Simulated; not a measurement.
Isolated molecules relaxed with PBE0-D4/def2-TZVP; ΔE leaves out vibrations. CCSD(T)/CBS is the MP2 limit (def2-TZVPP, def2-QZVPP) plus CCSD(T) − MP2 in def2-TZVPP, frozen cores. This one scheme is used for every species. DFT in def2-TZVPP. B3LYP here is the variant with VWN-RPA as its local correlation; programs differ in this. One conformer a species, not always the lowest.

Consider the formal exchange of groups at a C–C bond: `CC(C)C(=O)CC(=O)c1ccccc1` + `FC(F)F` → `O=C(CC(=O)C(F)(F)F)c1ccccc1` + `CCC`.

(1) Is it downhill or uphill in electronic energy at CCSD(T)/CBS, and by how much? (An estimate is asked.)

(2) What do these levels give: PBE-D4, B3LYP-D4, r2SCAN0-D4, B3LYP, CAM-B3LYP, HF/def2-SVP? (Best estimate.)

Largest T1 diagnostic among the species: 0.013.

## Answers

(1) Computed: Uphill: ΔE = +37.8 kJ/mol.

(2) Computed: PBE-D4 37.9, B3LYP-D4 37.1, r2SCAN0-D4 35.7, B3LYP 27.6, CAM-B3LYP 27.6, HF/def2-SVP 25.0 kJ/mol.

Leaving LDA and LC-ωPBE aside and taking each functional with its dispersion term where it has one, the values, not all of them listed here, spread over 9.1 kJ/mol, from B97M-V to revPBE-D4. LDA lies +6.6 kJ/mol from PBE without D4. In def2-TZVPP, CCSD(T) changes the Hartree–Fock value by +9.6 kJ/mol (the triples alone add +2.4 kJ/mol) and MP2 changes it by +16.0 kJ/mol.

Wall-clock times of runs on species here (5 to 28 atoms): revPBE-D4/def2-TZVPP single point (4 runs), 0.6 to 3.4 s each on 2 to 11 threads, plus one NVIDIA H100 GPU for 2 of the runs; CCSD(T)/def2-TZVPP single point (4 runs), 4.3 s to 2.1 min each on 2 to 11 threads, plus one NVIDIA H100 GPU for 2 of the runs. They ran on AMD EPYC 7R13 or Arm Neoverse V2 (where recorded). Some hosts were shared, and the program was a development build.
